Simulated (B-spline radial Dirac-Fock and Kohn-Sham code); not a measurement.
**The free bohrium atom: differential elastic cross section for electrons at 200 keV**

Calculated with a radial B-spline solver, using relativistic (Dirac) partial waves in the static field of the Dirac-Fock atom with Furness-McCarthy exchange, without polarisation or absorption potentials.

Input file task.json (cfg lists n, l and occupation; rrms is the nuclear radius in fm):

```json
{"items": [{
  "Z": 107,
  "q": 0,
  "cfg": [[1, 0, 2], [2, 0, 2], [2, 1, 6], [3, 0, 2], [3, 1, 6], [3, 2, 10], [4, 0, 2], [4, 1, 6], [4, 2, 10], [4, 3, 14], [5, 0, 2], [5, 1, 6], [5, 2, 10], [5, 3, 14], [6, 0, 2], [6, 1, 6], [6, 2, 5], [7, 0, 2]],
  "A": 270,
  "rrms": 5.9733,
  "do": "elastic",
  "energies": [[200000, 0]],
  "theta": [0, 1, 2, 3, 5, 7, 10, 15, 20, 25, 30, 40, 50, 60, 70, 80, 90, 100, 110, 120, 130, 140, 150, 160, 170, 180]
}]}
```

Run with: `python xray2_run.py task.json out`

| θ (°) | dσ/dΩ (a₀²/sr) | Sherman function |
| --- | --- | --- |
| 0 | 1290 | 0.000 |
| 1 | 164 | 0.000 |
| 2 | 29.4 | 0.000 |
| 3 | 8.64 | 0.000 |
| 5 | 1.70 | 0.000 |
| 7 | 0.559 | 0.000 |
| 10 | 0.169 | 0.000 |
| 15 | 0.0410 | 0.000 |
| 20 | 0.0143 | 0.005 |
| 25 | 0.00629 | 0.018 |
| 30 | 0.00320 | 0.037 |
| 40 | 0.00115 | 0.079 |
| 50 | 0.000583 | 0.085 |
| 60 | 0.000369 | 0.028 |
| 70 | 0.000265 | -0.078 |
| 80 | 0.000204 | -0.208 |
| 90 | 0.000162 | -0.344 |
| 100 | 0.000133 | -0.473 |
| 110 | 0.000110 | -0.581 |
| 120 | 9.32e-05 | -0.658 |
| 130 | 8.03e-05 | -0.688 |
| 140 | 7.06e-05 | -0.663 |
| 150 | 6.36e-05 | -0.575 |
| 160 | 5.88e-05 | -0.426 |
| 170 | 5.61e-05 | -0.227 |
| 180 | 5.51e-05 | 0.000 |

The total elastic cross section is 0.786 a₀², the first transport cross section 0.00320 a₀² and the second, weighted with (3/2) sin²θ, 0.00678 a₀². The mean deflection is ⟨1 − cos θ⟩ = 0.00407, and 0.079 % of the collisions scatter beyond 90°.
